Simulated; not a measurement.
Values are calculated unless marked as measured or tabulated.
Db VIII, configuration [Rn] 5f12 (the NIST ground configuration). Code: a radial shooting solver on a logarithmic mesh with Libxc functionals. Model: scalar-relativistic Kohn-Sham, r2SCAN, spin-polarised, spherical densities, finite nucleus; open shells are filled with parallel spins first (spin-orbit coupling, left out, can overturn this in heavy ions); meta-GGA in the generalised Kohn-Sham scheme; Fermi nuclear charge, rms radius 5.96 fm (estimated from 0.836 A^(1/3) + 0.57 fm).

Radial electron density D(r) = 4 pi r^2 rho(r):

r (bohr)   D(r) (e/bohr)    spin D(r)
0.0004774          19.43  -0.00000648
0.0006368          27.51  -0.00000910
0.0008493          38.37   -0.0000126
0.001133           52.57   -0.0000170
0.001511           70.42   -0.0000224
0.002015           91.65   -0.0000289
0.002666           114.2   -0.0000359
0.003556           136.6   -0.0000444
0.004743           153.5   -0.0000564
0.006326           160.0   -0.0000789
0.008437           154.0    -0.000129
0.01125            141.3    -0.000236
0.01501            137.7    -0.000434
0.02002            158.8    -0.000728
0.0267             197.3     -0.00100
0.03561            215.2    -0.000633
0.04712            191.0      0.00367
0.06284            170.4       0.0281
0.08382            199.9        0.123
0.1118             204.8        0.373
0.1491             150.0        0.749
0.1989             149.7        0.882
0.2652             153.7        0.373
0.3538             87.00     0.000667
0.4718             60.45         1.13
0.6293             57.35         2.78
0.8394             36.25         2.67
1.111              20.37         1.35
1.481              8.577        0.327
1.976              1.770       0.0258
2.635             0.1291    -0.000443
3.514           0.002408   -0.0000478

D(r) has 5 maxima, at r = 0.00633, 0.0345, 0.0992, 0.237, 0.536 bohr, and minima at 0.0139, 0.0614, 0.171, 0.468 bohr, inside which lie 1.80, 10.65, 30.28, 63.21 electrons.

The calculation behind this took 0.29 s of wall time on one thread (processor not recorded).
